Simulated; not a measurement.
Reactions of AlFH5NSi, SMILES `[NH2][Al]([F])[SiH3]`.

Isolated molecules relaxed with PBE0-D4/def2-TZVP; ΔE leaves out vibrations. CCSD(T)/CBS adds triple-zeta CCSD(T) − MP2 to the extrapolated MP2 energy (def2 sets, frozen cores). This one scheme is used for every species. For Br, Ge outer-core shells are correlated without core-valence functions, which leaves a few kJ/mol of doubt a bond. Scalar relativity is left out up to krypton. Each species was taken in one conformer, which may not be the lowest.

```
                                                                                             reaction  CCSD(T)/CBS(def2) (eV)
             `[NH2][Al]([F])[SiH3]` + `C=C(Br)N[SiH3]` → `[NH2][Al]([F])[NH][SiH3]` + `C=C([SiH3])Br`                   -1.39
`[NH2][Al]([F])[SiH3]` + `[NH2][GeH2][CH2][SiH3]` → `[NH2][Al]([SiH3])[CH2][SiH3]` + `[NH2][GeH2][F]`                       ?
              `[NH2][Al]([F])[SiH3]` + `[F][Al]([F])[F]` → `[F][Al]([F])[SiH3]` + `[NH2][Al]([F])[F]`                   -0.11
                   `[NH2][Al]([F])[SiH3]` + `CO[SiH](F)S` → `[NH2][Al]([F])[SH]` + `CO[SiH](F)[SiH3]`                   -0.29
        `[NH2][Al]([F])[SiH3]` + `F[SiH2]C(F)[SiH3]` → `FC([SiH3])[SiH2][SiH3]` + `[NH2][Al]([F])[F]`                   -0.45
                                     `[NH2][Al]([F])[SiH3]` + `CBBO` → `[OH][Al]([F])[SiH3]` + `CBBN`                       ?
                                     `[NH2][Al]([F])[SiH3]` + `B1CO1` → `[NH2][AlH][SiH3]` + `FC1BO1`                    2.68
                    `[NH2][Al]([F])[SiH3]` + `[SH][Ge][Br]` → `[F][Al]([SiH3])[SH]` + `[NH2][Ge][Br]`                    0.02
```

**Question.** Fill in the missing values. (Best estimate.)

**Answer.** The calculation gave: `[NH2][Al]([F])[SiH3]` + `[NH2][GeH2][CH2][SiH3]` → `[NH2][Al]([SiH3])[CH2][SiH3]` + `[NH2][GeH2][F]`: +1.00 eV; `[NH2][Al]([F])[SiH3]` + `CBBO` → `[OH][Al]([F])[SiH3]` + `CBBN`: -0.53 eV.

Largest T1 diagnostic: 0.016, for `B1CO1`.

Wall-clock times of runs on species here (4 to 15 atoms): PBE0-D4/def2-TZVP relaxation (24 runs), 1.9 s to 1.8 min each on 2 to 4 threads, plus one NVIDIA H100 GPU for 2 of the runs; PBE0-D4/def2-TZVP vibrational analysis (16 runs), 29 s to 3.1 min each on 2 to 4 threads. They ran on various AMD EPYC, Arm Neoverse and Intel Xeon processors (where recorded). Some hosts and some GPUs were shared with other jobs. The program was a development build.
